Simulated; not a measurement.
Reactions of `[NH2][Nb](=[O])([OH])[OH]`.

Gas-phase electronic energies from the program, PBE0-D4/def2-TZVP geometries. CCSD(T)/CBS is the MP2 limit (def2-TZVPP, def2-QZVPP) plus CCSD(T) − MP2 in def2-TZVPP, frozen cores. This one scheme is used for every species. Elements past krypton have def2 core potentials. For Nb outer-core shells are correlated without core-valence functions, which leaves a few kJ/mol of doubt a bond. Each species was taken in one conformer, which may not be the lowest.

Order these by ΔE at CCSD(T)/CBS, lowest first. (Estimate.)
A. `[NH2][Nb](=[O])([OH])[OH]` + H–F → `[O]=[Nb]([OH])([OH])[F]` + NH₃
B. `[NH2][Nb](=[O])([OH])[OH]` + H₂O → `[O]=[Nb]([OH])([OH])[OH]` + NH₃
C. `[NH2][Nb](=[O])([OH])[OH]` + CH₄ → `[CH3][Nb](=[O])([OH])[OH]` + NH₃
D. `[NH2][Nb](=[O])([OH])[OH]` + HCl → `[NH2][Nb](=[O])([OH])[Cl]` + H₂O

A (-1.05 eV), B (-0.68 eV), D (-0.55 eV), C (+0.79 eV).

Largest T1 diagnostic: 0.022, for `[O]=[Nb]([OH])([OH])[OH]`.

Wall times of runs on species here: MP2/def2-QZVPP single point (5 runs), 9 to 26 s each. They ran on 2 to 4 threads of Arm Neoverse V1 or Arm Neoverse V2 (where recorded), plus one NVIDIA H100 GPU for one of the runs. Some shared hosts and GPUs; development build.
